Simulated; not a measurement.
`[CH3][Al]([F])[BH]O` + `O/[C]([AlH2])=C\Cl` → `OB/[C]([AlH2])=C\Cl` + `[CH3][Al]([OH])[F]`  (redistribution)

Computed with an electronic-structure code on PBE0-D4/def2-TZVP structures; ΔE is electronic, products minus reactants. CBS: MP2 limit from def2 TZ/QZ plus the TZ coupled-cluster correction, frozen cores. Double bonds are as drawn, so ΔE can hold a change between cis and trans. DFT in def2-TZVPP. B3LYP here is the variant with VWN-RPA as its local correlation; programs differ in this. One conformer a species, not always the lowest.

Q: Is it downhill or uphill in electronic energy at CCSD(T)/CBS, and by how much? (Best estimate.)

A: Computed: Downhill: ΔE = -64.5 kcal/mol.

Q: What do these levels give: PBE-D4, r2SCAN-D4, B3LYP, CCSD/def2-TZVPP, HF/def2-QZVPP, MP2/def2-QZVPP? (Estimate.)

A: the program gave: PBE-D4 -58.1, r2SCAN-D4 -63.7, B3LYP -61.9, CCSD/def2-TZVPP -64.7, HF/def2-QZVPP -65.6, MP2/def2-QZVPP -68.5 kcal/mol.

Largest T1 diagnostic among the species: 0.013.

The D4 term adds −1.0 kcal/mol with B3LYP and −0.6 kcal/mol with PBE0; it sums over pairs of atoms, weighted by their polarisabilities, and B3LYP, whose exchange is more repulsive, gets the larger term. From PBE to PBE0 (25 % exact exchange), in def2-TZVPP and without D4, ΔE moves by −2.3 kcal/mol.

Wall-clock times of runs on species here (8 to 11 atoms): PBE-D4/def2-TZVPP single point (4 runs), 1.5 to 3.5 s each; CCSD(T)/def2-TZVPP single point (4 runs), 35 s to 4.1 min each. They ran on 2 to 4 threads of AMD EPYC 7R13 or Arm Neoverse V2 (where recorded). Some hosts were shared, so the times are rough. The program was a development build.
